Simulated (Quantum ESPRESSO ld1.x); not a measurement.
Input file for ld1.x (Quantum ESPRESSO 7.5):

```
 &input
    zed=84.0,
    iswitch=1,
    rel=1,
    lsd=1,
    dft='SLA-VWN',
    config='[Xe] 4f14 5d10 6p1 5f2 6s0 6d0 7p0 6f0',
    verbosity='high',
    prefix='ld1',
    max_out_wfc=37,
    file_charge='ld1.rho',
 /
```

Command: `OMP_NUM_THREADS=1 ld1.x < ld1.in > ld1.out`

Output:

```
     Program LD1 v.7.5 starts

     --------------------------- All-electron run ----------------------------

     scalar relativistic calculation

     atomic number is 84.00
     dft =SLA-VWN   lsd =1 sic =0 latt =0  beta=0.20 tr2=1.0E-14
     Exchange-correlation= SLA-VWN
                           (   1   2   0   0   0   0   0)
     mesh =2131 r(mesh) = 100.40211 a.u. xmin = -8.00 dx = 0.00800
     1 Ry =  13.60569312 eV, c = 137.03599908

     n l     nl                  e(Ry)          e(Ha)          e(eV)
     1 0     1S 1( 1.00)   -6854.084818864   -3427.042409432 -93254.5746844
     2 0     2S 1( 1.00)   -1239.274153387    -619.637076693 -16861.1838262
     2 1     2P 1( 3.00)   -1057.608945614    -528.804472807 -14389.5027582
     3 0     3S 1( 1.00)    -302.716980494    -151.358490247  -4118.6743397
     3 1     3P 1( 3.00)    -251.021760208    -125.510880104  -3415.3250366
     4 0     4S 1( 1.00)     -72.339116764     -36.169558382   -984.2238235
     4 1     4P 1( 3.00)     -55.404922911     -27.702461456   -753.8223786
     3 2     3D 1( 5.00)    -199.902429592     -99.951214796  -2719.8111116
     5 0     5S 1( 1.00)     -15.216752447      -7.608376224   -207.0344641
     5 1     5P 1( 3.00)     -10.367609776      -5.183804888   -141.0585170
     4 2     4D 1( 5.00)     -36.317210177     -18.158605088   -494.1208167
     4 3     4F 1( 7.00)     -15.346989088      -7.673494544   -208.8064239
     5 2     5D 1( 5.00)      -4.974298848      -2.487149424    -67.6787836
     6 1     6P 1( 1.00)      -2.518081791      -1.259040896    -34.2602481
     5 3     5F 1( 2.00)      -1.141927166      -0.570963583    -15.5367106
     6 0     6S 1( 0.00)      -3.570202280      -1.785101140    -48.5750766
     6 2     6D 1( 0.00)      -1.425034997      -0.712517499    -19.3885889
     7 1     7P 1( 0.00)      -1.069968516      -0.534984258    -14.5576633
     6 3     6F 1( 0.00)      -0.594048647      -0.297024323     -8.0824436
     1 0     1S 2( 1.00)   -6854.082988943   -3427.041494472 -93254.5497871
     2 0     2S 2( 1.00)   -1239.273597533    -619.636798767 -16861.1762635
     2 1     2P 2( 3.00)   -1057.607920533    -528.803960267 -14389.4888112
     3 0     3S 2( 1.00)    -302.713830953    -151.356915476  -4118.6314880
     3 1     3P 2( 3.00)    -251.018483520    -125.509241760  -3415.2804550
     4 0     4S 2( 1.00)     -72.335733252     -36.167866626   -984.1777885
     4 1     4P 2( 3.00)     -55.401591921     -27.700795961   -753.7770582
     3 2     3D 2( 5.00)    -199.899832823     -99.949916411  -2719.7757807
     5 0     5S 2( 1.00)     -15.203631232      -7.601815616   -206.8559409
     5 1     5P 2( 3.00)     -10.347518521      -5.173759260   -140.7851616
     4 2     4D 2( 5.00)     -36.313701526     -18.156850763   -494.0730791
     4 3     4F 2( 7.00)     -15.342582171      -7.671291085   -208.7464647
     5 2     5D 2( 5.00)      -4.929716605      -2.464858303    -67.0722113
     6 1     6P 2( 0.00)      -2.360085691      -1.180042846    -32.1106017
     5 3     5F 2( 0.00)      -1.008632613      -0.504316306    -13.7231458
     6 0     6S 2( 0.00)      -3.433291353      -1.716645677    -46.7123086
     6 2     6D 2( 0.00)      -1.289975598      -0.644987799    -17.5510121
     7 1     7P 2( 0.00)      -1.005991949      -0.502995975    -13.6872177
     6 3     6F 2( 0.00)      -0.560680264      -0.280340132     -7.6284436

     final scf error:  5.4E-15 reached in  35 iterations

     Etot =  -44353.545435 Ry,  -22176.772717 Ha, -603460.728103 eV
     Total magnetization:    3.00 Bohr mag.

     Ekin =   50501.907485 Ry,   25250.953743 Ha,  687113.455368 eV
     Encl = -110839.754870 Ry,  -55419.877435 Ha,-1508051.690583 eV
     Eh   =   16764.367043 Ry,    8382.183522 Ha,  228090.833389 eV
     Exc  =    -780.065093 Ry,    -390.032547 Ha,  -10613.326278 eV

     normalization and overlap integrals

     s(1S/1S) =  1.000000  <r> =   0.0155  <r2> =    0.0003  r(max) =   0.0095
     s(1S/2S) = -0.043259
     s(1S/3S) = -0.018970
     s(1S/4S) = -0.009489
     s(1S/5S) = -0.004475
     s(1S/6S) = -0.001835
     s(2S/2S) =  1.000000  <r> =   0.0654  <r2> =    0.0051  r(max) =   0.0553
     s(2S/3S) = -0.012309
     s(2S/4S) = -0.005861
     s(2S/5S) = -0.002734
     s(2S/6S) = -0.001119
     s(2P/2P) =  1.000000  <r> =   0.0597  <r2> =    0.0044  r(max) =   0.0464
     s(2P/3P) = -0.009504
     s(2P/4P) = -0.004297
     s(2P/5P) = -0.001879
     s(2P/6P) = -0.000716
     s(2P/7P) = -0.000391
     s(3S/3S) =  1.000000  <r> =   0.1688  <r2> =    0.0326  r(max) =   0.1565
     s(3S/4S) = -0.004307
     s(3S/5S) = -0.001936
     s(3S/6S) = -0.000787
     s(3P/3P) =  1.000000  <r> =   0.1712  <r2> =    0.0340  r(max) =   0.1565
     s(3P/4P) = -0.003588
     s(3P/5P) = -0.001513
     s(3P/6P) = -0.000573
     s(3P/7P) = -0.000313
     s(4S/4S) =  1.000000  <r> =   0.3702  <r2> =    0.1547  r(max) =   0.3483
     s(4S/5S) = -0.001384
     s(4S/6S) = -0.000551
     s(4P/4P) =  1.000000  <r> =   0.3957  <r2> =    0.1778  r(max) =   0.3713
     s(4P/5P) = -0.001100
     s(4P/6P) = -0.000409
     s(4P/7P) = -0.000223
     s(3D/3D) =  1.000000  <r> =   0.1552  <r2> =    0.0282  r(max) =   0.1271
     s(3D/4D) = -0.002631
     s(3D/5D) = -0.000914
     s(3D/6D) = -0.000321
     s(5S/5S) =  1.000000  <r> =   0.8077  <r2> =    0.7304  r(max) =   0.7506
     s(5S/6S) = -0.000339
     s(5P/5P) =  1.000000  <r> =   0.9186  <r2> =    0.9499  r(max) =   0.8396
     s(5P/6P) = -0.000242
     s(5P/7P) = -0.000130
     s(4D/4D) =  1.000000  <r> =   0.4145  <r2> =    0.1981  r(max) =   0.3743
     s(4D/5D) = -0.000734
     s(4D/6D) = -0.000255
     s(4F/4F) =  1.000000  <r> =   0.4288  <r2> =    0.2188  r(max) =   0.3346
     s(4F/5F) = -0.000191
     s(4F/6F) = -0.000126
     s(5D/5D) =  1.000000  <r> =   1.1578  <r2> =    1.5361  r(max) =   0.9932
     s(5D/6D) = -0.000135
     s(6P/6P) =  1.000000  <r> =   2.2900  <r2> =    5.8521  r(max) =   2.0734
     s(6P/7P) = -0.000061
     s(5F/5F) =  1.000000  <r> =   2.7263  <r2> =    8.8010  r(max) =   2.2104
     s(5F/6F) = -0.000037
     s(6S/6S) =  1.000000  <r> =   1.8931  <r2> =    3.9938  r(max) =   1.7249
     s(6D/6D) =  1.000000  <r> =   3.1974  <r2> =   11.4397  r(max) =   2.9014
     s(7P/7P) =  1.000000  <r> =   4.6039  <r2> =   23.5886  r(max) =   4.4691
     s(6F/6F) =  1.000000  <r> =   5.9540  <r2> =   41.0748  r(max) =   5.9132
     s(1S/1S) =  1.000000  <r> =   0.0155  <r2> =    0.0003  r(max) =   0.0095
     s(1S/2S) = -0.043259
     s(1S/3S) = -0.018970
     s(1S/4S) = -0.009489
     s(1S/5S) = -0.004478
     s(1S/6S) = -0.001868
     s(2S/2S) =  1.000000  <r> =   0.0654  <r2> =    0.0051  r(max) =   0.0553
     s(2S/3S) = -0.012309
     s(2S/4S) = -0.005861
     s(2S/5S) = -0.002736
     s(2S/6S) = -0.001139
     s(2P/2P) =  1.000000  <r> =   0.0597  <r2> =    0.0044  r(max) =   0.0464
     s(2P/3P) = -0.009504
     s(2P/4P) = -0.004297
     s(2P/5P) = -0.001882
     s(2P/6P) = -0.000722
     s(2P/7P) = -0.000370
     s(3S/3S) =  1.000000  <r> =   0.1688  <r2> =    0.0326  r(max) =   0.1565
     s(3S/4S) = -0.004307
     s(3S/5S) = -0.001937
     s(3S/6S) = -0.000801
     s(3P/3P) =  1.000000  <r> =   0.1712  <r2> =    0.0340  r(max) =   0.1565
     s(3P/4P) = -0.003588
     s(3P/5P) = -0.001515
     s(3P/6P) = -0.000578
     s(3P/7P) = -0.000296
     s(4S/4S) =  1.000000  <r> =   0.3702  <r2> =    0.1547  r(max) =   0.3483
     s(4S/5S) = -0.001385
     s(4S/6S) = -0.000560
     s(4P/4P) =  1.000000  <r> =   0.3957  <r2> =    0.1778  r(max) =   0.3713
     s(4P/5P) = -0.001102
     s(4P/6P) = -0.000413
     s(4P/7P) = -0.000210
     s(3D/3D) =  1.000000  <r> =   0.1552  <r2> =    0.0282  r(max) =   0.1271
     s(3D/4D) = -0.002631
     s(3D/5D) = -0.000921
     s(3D/6D) = -0.000302
     s(5S/5S) =  1.000000  <r> =   0.8072  <r2> =    0.7294  r(max) =   0.7506
     s(5S/6S) = -0.000345
     s(5P/5P) =  1.000000  <r> =   0.9170  <r2> =    0.9462  r(max) =   0.8396
     s(5P/6P) = -0.000244
     s(5P/7P) = -0.000123
     s(4D/4D) =  1.000000  <r> =   0.4145  <r2> =    0.1981  r(max) =   0.3743
     s(4D/5D) = -0.000740
     s(4D/6D) = -0.000240
     s(4F/4F) =  1.000000  <r> =   0.4288  <r2> =    0.2188  r(max) =   0.3346
     s(4F/5F) = -0.000193
     s(4F/6F) = -0.000125
     s(5D/5D) =  1.000000  <r> =   1.1489  <r2> =    1.5100  r(max) =   0.9932
     s(5D/6D) = -0.000128
     s(6P/6P) =  1.000000  <r> =   2.2886  <r2> =    5.8640  r(max) =   2.0569
     s(6P/7P) = -0.000059
     s(5F/5F) =  1.000000  <r> =   2.8291  <r2> =    9.6438  r(max) =   2.1580
     s(5F/6F) = -0.000037
     s(6S/6S) =  1.000000  <r> =   1.8764  <r2> =    3.9292  r(max) =   1.7112
     s(6D/6D) =  1.000000  <r> =   3.3197  <r2> =   12.3722  r(max) =   2.9482
     s(7P/7P) =  1.000000  <r> =   4.7890  <r2> =   25.4804  r(max) =   4.6144
     s(6F/6F) =  1.000000  <r> =   6.2781  <r2> =   45.8064  r(max) =   6.3040

     ------------------------ End of All-electron run ------------------------
```

Run on one thread of a shared host, so times are rough (Intel(R) Xeon(R) Processor @ 2.60GHz): 1.2 s of CPU time, 1.2 s wall, 35 iterations on 2131 mesh points.
